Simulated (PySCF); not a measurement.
Family: (MgO)n clusters. All species are isolated molecules in the gas phase. Each species was relaxed from one start; no search for lower structures was made at this level. Multiplicities of some members were assumed. All members: neutral, multiplicity 1. Level: PBE0-D3(BJ)/def2-SVP // B3LYP-D3(BJ)/def2-SVP (PySCF).  A name that tells of a start says where the relaxation began, not where it ended.

| species | n (atoms other than H) | n^(−1/2) | HOMO–LUMO gap (eV) |
|---|---|---|---|
| Mg12O12 cluster started as a cage of squares and hexagons | 24 | 0.2041 | 5.39 |
| Mg6O6 cluster started as a hexagonal prism | 12 | 0.2887 | 4.90 |
| Mg4O4 cluster started as a cube | 8 | 0.3536 | 4.30 |
| Mg3O3 cluster started as a six-membered ring | 6 | 0.4082 | withheld |
| Mg2O2 cluster started as a rhombus | 4 | 0.5000 | 3.13 |

**Question.** Fit HOMO–LUMO gap = a + b·x to the 4 complete rows by least squares, with x = n^(−1/2). Give a, b and the rms residual, and predict the withheld value.

**Answer.** Means of the 4 rows: x̄ = 0.3366, ȳ = 4.43 eV. Σ(x − x̄)² = 0.046839 and Σ(x − x̄)(y − ȳ) = -0.36434, so b = -7.779 and a = ȳ − b·x̄ = 7.048 eV. The rms residual is 0.062 eV. At x = 0.4082 the line gives 3.87 eV. The run for Mg3O3 cluster started as a six-membered ring gave 4.61 eV, so the line is off by 0.74 eV, more than twice the rms residual.

Codes: PySCF.
